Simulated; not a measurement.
Reactions of C3H9OSb (`CC[O][SbH][CH3]`).

Program: an electronic-structure code. Geometries: PBE0-D4/def2-TZVP. ΔE: electronic, gas phase. CCSD(T)/CBS is the MP2 limit (def2-TZVPP, def2-QZVPP) plus CCSD(T) − MP2 in def2-TZVPP, frozen cores. This one scheme is used for every species. Functionals use def2-TZVPP. def2 core potentials past Kr. For In, Sb, Ti outer-core shells are correlated without core-valence functions, which leaves a few kJ/mol of doubt a bond. Scalar relativity is left out up to krypton. One conformer a species, not always the lowest.

```json
{"reaction": "`CC[O][SbH][CH3]` + `[OH][Ti]([F])([F])[F]` → `[CH3][SbH][OH]` + `CC[O][Ti]([F])([F])[F]`", "r2SCAN-D4 (kJ/mol)": "-21", "CCSD(T)/CBS(def2) (kJ/mol)": "-20"}
{"reaction": "`CC[O][SbH][CH3]` + `C#CCS` → `[CH3][SbH][CH2]S` + `C#COCC`", "r2SCAN-D4 (kJ/mol)": "72", "CCSD(T)/CBS(def2) (kJ/mol)": "81"}
{"reaction": "`CC[O][SbH][CH3]` + `CC(=O)[SiH2]N` → `[CH3][SbH][C](C)=O` + `CCO[SiH2]N`", "r2SCAN-D4 (kJ/mol)": "-110", "CCSD(T)/CBS(def2) (kJ/mol)": "-106"}
{"reaction": "`CC[O][SbH][CH3]` + `[AlH2][SiH3]` → `[CH3][SbH][SiH3]` + `CC[O][AlH2]`", "r2SCAN-D4 (kJ/mol)": "-161", "CCSD(T)/CBS(def2) (kJ/mol)": "-159"}
{"reaction": "`CC[O][SbH][CH3]` + `[SiH3]O[SiH2]S` → `CC[O][SbH][SiH3]` + `CO[SiH2]S`", "r2SCAN-D4 (kJ/mol)": "158", "CCSD(T)/CBS(def2) (kJ/mol)": "169"}
{"reaction": "`CC[O][SbH][CH3]` + `COC[SiH2]O` → `CC[O][SbH][O]C` + `CC[SiH2]O`", "r2SCAN-D4 (kJ/mol)": "-95", "CCSD(T)/CBS(def2) (kJ/mol)": "-97"}
{"reaction": "`CC[O][SbH][CH3]` + CH₃SH → `[CH3][SbH][CH2]S` + `CCO`", "r2SCAN-D4 (kJ/mol)": "33", "CCSD(T)/CBS(def2) (kJ/mol)": "28"}
{"reaction": "`CC[O][SbH][CH3]` + `BN=CC` → `[CH3][SbH][CH3]` + `B/N=C\\OCC`", "r2SCAN-D4 (kJ/mol)": "22", "CCSD(T)/CBS(def2) (kJ/mol)": "30"}
{"reaction": "`CC[O][SbH][CH3]` + `[CH3][InH][CH2]O` → `[CH3][SbH][CH2]O` + `CC[O][InH][CH3]`", "r2SCAN-D4 (kJ/mol)": "-45", "CCSD(T)/CBS(def2) (kJ/mol)": "-46"}
{"reaction": "`CC[O][SbH][CH3]` + `CCC=O` → `[CH3][SbH2]` + `CCOC(=O)CC`", "r2SCAN-D4 (kJ/mol)": "-52", "CCSD(T)/CBS(def2) (kJ/mol)": "-34"}
```

Largest T1 diagnostic: 0.023, for `[OH][Ti]([F])([F])[F]`.

Wall times of runs on species here (6 to 17 atoms): PBE0-D4/def2-TZVPP single point (30 runs), 0.35 to 8.5 s each on 2 to 4 threads, plus one NVIDIA H100 GPU for 6 of the runs; PBE0-D4/def2-TZVP vibrational analysis (18 runs), 7.5 s to 3.3 min each on 2 to 4 threads, plus one NVIDIA H100 GPU for 3 of the runs. They ran on various AMD EPYC, Arm Neoverse and Intel Xeon processors (where recorded). Some hosts and some GPUs were shared, so the times are rough. The program was a development build.
